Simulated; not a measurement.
Two isomers of CH6F2N2Si: A = `N[Si](N)(F)CF`, B = `CN[Si](N)(F)F`.

Isolated molecules relaxed with PBE0-D4/def2-TZVP; ΔE leaves out vibrations. CCSD(T)/CBS adds triple-zeta CCSD(T) − MP2 to the extrapolated MP2 energy (def2 sets, frozen cores). DFT in def2-TZVPP. B3LYP here is the variant with VWN-RPA as its local correlation; programs differ in this. Each species was taken in one conformer, which may not be the lowest.

Problem. Which isomer does CCSD(T)/CBS put lower? Give the gap. (Best estimate.)

Solution. Computed: B, by 45.8 kcal/mol.

Problem. Give E(B) − E(A) in kcal/mol with PBE0-D4, r2SCAN-D4, MP2/def2-TZVPP, B2PLYP, B3LYP, B3LYP-D4, PBE-D4. (An estimate is asked.)

Solution. The calculation gave: PBE0-D4 -43.5, r2SCAN-D4 -44.4, MP2/def2-TZVPP -47.3, B2PLYP -45.3, B3LYP -43.9, B3LYP-D4 -43.8, PBE-D4 -41.4. None reverses the order clearly.

Largest T1 diagnostic: 0.011.

From PBE to PBE0 (25 % exact exchange), in def2-TZVPP and without D4, E(B) − E(A) moves by −2.1 kcal/mol.

Wall-clock times of runs on species here (12 atoms): PBE-D4/def2-TZVPP single point (2 runs), 3.1 to 11 s each; CCSD(T)/def2-TZVPP single point (2 runs), 7.1 to 8.4 min each. They ran on 4 threads of Arm Neoverse V1 or Intel Xeon at 2.5 GHz. The hosts were shared with other jobs. The program was a development build.
